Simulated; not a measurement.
Ba, configuration [Xe] 6s2 (the NIST ground configuration).

Calculated with a radial shooting solver on a logarithmic mesh with Libxc functionals: Dirac Kohn-Sham, BLYP, spin-unpolarised, spherical densities, point nucleus.

Energy parts (eV):
total: -221501.94
kinetic: 236482.62
electron-nucleus: -538692.14
Hartree: 86120.63
exchange-correlation: -5413.05

Orbitals (lengths in bohr, moments of r in powers of bohr; <r^-3> diverges for s and p1/2; r(max) is where P^2 peaks; r(90%) holds 90 % of the orbital's charge):
1s1/2: occ. 2; eigenvalue (eV) -37234.72; <r> 0.02558; r(max) 0.01642; r(90%) 0.0461; small-component weight 4.28e-02
2s1/2: occ. 2; eigenvalue (eV) -5882.813; <r> 0.1093; r(max) 0.09302; r(90%) 0.170; small-component weight 9.24e-03
2p1/2: occ. 2; eigenvalue (eV) -5541.654; <r> 0.09192; r(max) 0.07106; r(90%) 0.151; small-component weight 9.27e-03
2p3/2: occ. 4; eigenvalue (eV) -5159.744; <r^-3> 6297; <r> 0.09792; r(max) 0.07613; r(90%) 0.159; small-component weight 8.75e-03
3s1/2: occ. 2; eigenvalue (eV) -1241.313; <r> 0.2917; r(max) 0.2665; r(90%) 0.429; small-component weight 2.79e-03
3p1/2: occ. 2; eigenvalue (eV) -1098.142; <r> 0.2816; r(max) 0.2531; r(90%) 0.423; small-component weight 2.73e-03
3p3/2: occ. 4; eigenvalue (eV) -1024.342; <r^-3> 1247; <r> 0.2935; r(max) 0.2642; r(90%) 0.440; small-component weight 2.59e-03
3d3/2: occ. 4; eigenvalue (eV) -773.0947; <r^-3> 202.6; <r> 0.2644; r(max) 0.2132; r(90%) 0.415; small-component weight 2.47e-03
3d5/2: occ. 6; eigenvalue (eV) -757.3605; <r^-3> 185.5; <r> 0.2681; r(max) 0.2164; r(90%) 0.420; small-component weight 2.43e-03
4s1/2: occ. 2; eigenvalue (eV) -243.1735; <r> 0.6739; r(max) 0.6252; r(90%) 0.969; small-component weight 8.42e-04
4p1/2: occ. 2; eigenvalue (eV) -191.1492; <r> 0.6969; r(max) 0.6372; r(90%) 1.02; small-component weight 7.78e-04
4p3/2: occ. 4; eigenvalue (eV) -175.7364; <r^-3> 261.1; <r> 0.7243; r(max) 0.6614; r(90%) 1.06; small-component weight 7.32e-04
4d3/2: occ. 4; eigenvalue (eV) -90.7925; <r^-3> 34.39; <r> 0.7950; r(max) 0.6907; r(90%) 1.20; small-component weight 5.90e-04
4d5/2: occ. 6; eigenvalue (eV) -88.1750; <r^-3> 31.21; <r> 0.8050; r(max) 0.6988; r(90%) 1.21; small-component weight 5.78e-04
5s1/2: occ. 2; eigenvalue (eV) -33.3751; <r> 1.638; r(max) 1.470; r(90%) 2.36; small-component weight 1.78e-04
5p1/2: occ. 2; eigenvalue (eV) -19.8919; <r> 1.865; r(max) 1.623; r(90%) 2.74; small-component weight 1.38e-04
5p3/2: occ. 4; eigenvalue (eV) -17.8089; <r^-3> 34.94; <r> 1.953; r(max) 1.693; r(90%) 2.87; small-component weight 1.26e-04
5d3/2: occ. 0; eigenvalue (eV) -1.9116; <r^-3> 1.641; <r> 3.523; r(max) 2.494; r(90%) 5.75; small-component weight 4.14e-05
5d5/2: occ. 0; eigenvalue (eV) -1.7908; <r^-3> 1.445; <r> 3.612; r(max) 2.545; r(90%) 5.90; small-component weight 3.95e-05
6s1/2: occ. 2; eigenvalue (eV) -3.0701; <r> 4.771; r(max) 4.071; r(90%) 7.03; small-component weight 2.11e-05
6p1/2: occ. 0; eigenvalue (eV) -1.1651; <r> 6.443; r(max) 5.306; r(90%) 9.71; small-component weight 1.12e-05
6p3/2: occ. 0; eigenvalue (eV) -1.0330; <r^-3> 2.213; <r> 6.770; r(max) 5.569; r(90%) 10.2; small-component weight 1.02e-05

The highest occupied level is 6s1/2 at -3.070 eV. Summed over all electrons, <r^2> = 96.68 bohr^2, which gives a Langevin (diamagnetic) susceptibility term of -76.6 x 10^-6 cm^3/mol. The density falls to 0.001 e/bohr^3 at r = 5.48 bohr.

The run behind this needed 0.17 s of wall time on one thread (processor not recorded).
